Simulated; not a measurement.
Results of a calculation; reference values are marked as such.
All-electron atom: the thulium ion Tm4+ in [Xe] 4f11.

Level of theory: Dirac Kohn-Sham, PBE, spin-unpolarised, spherical densities, point nucleus; open shells fill j = l - 1/2 first (a radial shooting solver on a logarithmic mesh with Libxc functionals).

Energy parts (hartree):
part                       energy
total                 -13578.8893
kinetic                15040.3582
electron-nucleus      -33533.6439
Hartree                 5199.3704
exchange-correlation    -284.9739

Orbitals (lengths in bohr, moments of r in powers of bohr):
orbital  occ.  eigenvalue (hartree)   <1/r>  small-component weight
1s1/2       2             -2178.266   79.12                6.69e-02
2s1/2       2             -368.9838   19.06                1.50e-02
2p1/2       2             -351.7499   19.03                1.50e-02
2p3/2       4             -315.7304   16.42                1.38e-02
3s1/2       2             -84.55519   6.980                4.84e-03
3p1/2       2             -76.98066   6.894                4.78e-03
3p3/2       4             -69.37641   6.227                4.42e-03
3d3/2       4             -56.46893   6.113                4.30e-03
3d5/2       6             -54.80785   5.951                4.20e-03
4s1/2       2             -18.30990   2.926                1.57e-03
4p1/2       2             -15.26216   2.817                1.48e-03
4p3/2       4             -13.53508   2.587                1.35e-03
4d3/2       4              -8.52033   2.369                1.17e-03
4d5/2       6              -8.20411   2.313                1.13e-03
4f5/2       6              -2.10483   1.815                7.41e-04
4f7/2       5              -2.05529   1.791                7.26e-04
5s1/2       2              -3.72001   1.132                3.44e-04
5p1/2       2              -2.84228   1.016                2.83e-04
5p3/2       4              -2.59121  0.9398                2.51e-04
5d3/2       0              -1.42318  0.6949                1.41e-04
5d5/2       0              -1.39653  0.6808                1.37e-04
6s1/2       0              -1.24743  0.4816                8.22e-05
6p1/2       0              -1.01396  0.4283                6.82e-05
6p3/2       0              -0.96267  0.4085                6.40e-05

The highest occupied level is 4f7/2 at -55.927 eV. Summed over all electrons, <r^2> = 29.91 bohr^2, which gives a Langevin (diamagnetic) susceptibility term of -23.7 x 10^-6 cm^3/mol.

The run behind this needed 0.27 s (wall time) on one thread of Intel Xeon Platinum 8259CL. The host was shared with other jobs.
